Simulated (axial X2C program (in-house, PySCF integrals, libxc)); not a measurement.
# EsSH⁺: the levels of the configuration f11 s0

Calculated with an axial X2C code built on PySCF integrals: two-component X2C with atomic mean-field Coulomb and Gaunt terms, basis Es dyall-v3z, S dyall-v3z, H dyall-v3z (cores contracted in-house). Orbitals come from Hartree–Fock averaged over the configuration Es f11 s0; CI then distributes these electrons over the f, s shells of Es.

Es–S–H held linear, bonds 2.472 and 1.340 Å (the second held) (near the minimum of the configuration average).

Active spinors (ω > 0):

```json
{"shell": "f", "ω": "5/2", "ε (eV)": "-14.86", "character": "100% Es f"}
{"shell": "f", "ω": "3/2", "ε (eV)": "-14.76", "character": "100% Es f"}
{"shell": "f", "ω": "1/2", "ε (eV)": "-14.69", "character": "99% Es f"}
{"shell": "f", "ω": "7/2", "ε (eV)": "-13.05", "character": "100% Es f"}
{"shell": "f", "ω": "5/2", "ε (eV)": "-12.98", "character": "100% Es f"}
{"shell": "f", "ω": "3/2", "ε (eV)": "-12.90", "character": "99% Es f"}
{"shell": "f", "ω": "1/2", "ε (eV)": "-12.87", "character": "99% Es f"}
{"shell": "s", "ω": "1/2", "ε (eV)": "-5.20", "character": "75% Es s, 17% Es p, 4% Es d"}
```

Lowest levels of this model:

| Ω | energy (cm⁻¹) | g∥ | configuration |
| --- | --- | --- | --- |
| 5/2 | 0 | 5.95 | 100% f11 |
| 7/2 | 19 | 8.35 | 100% f11 |
| 3/2 | 24 | 3.56 | 100% f11 |
| 1/2 | 50 | 1.18 | 100% f11 |
| 9/2 | 116 | 10.74 | 100% f11 |
| 11/2 | 286 | 13.12 | 100% f11 |
| 15/2 | 315 | 17.86 | 100% f11 |
| 13/2 | 435 | 15.47 | 100% f11 |
| 9/2 | 10381 | 10.07 | 100% f11 |
| 5/2 | 10391 | 5.69 | 100% f11 |
| 7/2 | 10402 | 8.02 | 100% f11 |
| 3/2 | 10422 | 3.33 | 100% f11 |
| 1/2 | 10429 | 1.09 | 100% f11 |
| 9/2 | 10583 | 10.13 | 100% f11 |
| 7/2 | 10629 | 7.54 | 100% f11 |
| 5/2 | 10655 | 5.28 | 100% f11 |
| 11/2 | 10718 | 12.13 | 100% f11 |
| 13/2 | 10719 | 14.37 | 100% f11 |
| 3/2 | 10735 | 3.21 | 100% f11 |
| 1/2 | 10834 | 1.09 | 100% f11 |
| 11/2 | 11671 | 11.73 | 100% f11 |
| 1/2 | 11755 | 1.11 | 100% f11 |
| 3/2 | 11756 | 3.33 | 100% f11 |
| 9/2 | 11758 | 9.55 | 100% f11 |
| 5/2 | 11775 | 5.52 | 100% f11 |
| 7/2 | 11807 | 7.60 | 100% f11 |

g∥ is the magnitude of 2⟨Lz + ge Sz⟩ for the +Ω component.

(1) From Ω and g∥ of the lowest level, whose 2⟨Lz + ge Sz⟩ is positive, find ⟨Sz⟩ and ⟨Lz⟩ (ge = 2.0023).

Occupations of the active spinors in the lowest level by ω, shell by shell in order of energy: -7/2: 0.50; -5/2: 0.96 0.55; -3/2: 0.97 0.57; -1/2: 0.99 0.48 0.00; 1/2: 0.95 0.80 0.00; 3/2: 0.97 0.44; 5/2: 1.00 0.84; 7/2: 0.99. The leading determinant has weight 0.31 among 371.

This point took 3 s on 1 thread of Intel(R) Xeon(R) 6975P-C (Granite Rapids), with other jobs on the host.

Dynamic correlation is missing, so gaps between terms are too wide and other configurations may lie lower; the lowest level listed is that of this model, not necessarily the ground state. At most 4 roots were kept for each Ω > 0 (twice that for Ω = 0) within 2.2 eV of the lowest, so higher up levels can be missing between those listed; levels with Ω > 0 are doubly degenerate and listed once, Ω = 0 levels singly. States that fill the shells left empty in the average are placed too high. The molecule was held linear; bending was not examined. Hydrosulfides and their kin are strongly bent in nature, so this linear model does not describe the real molecule.

Results:

(1) Ω = ⟨Lz⟩ + ⟨Sz⟩ = 5/2 and ⟨Lz⟩ + ge⟨Sz⟩ = 2.975, so ⟨Sz⟩ = 0.47 and ⟨Lz⟩ = 2.03.
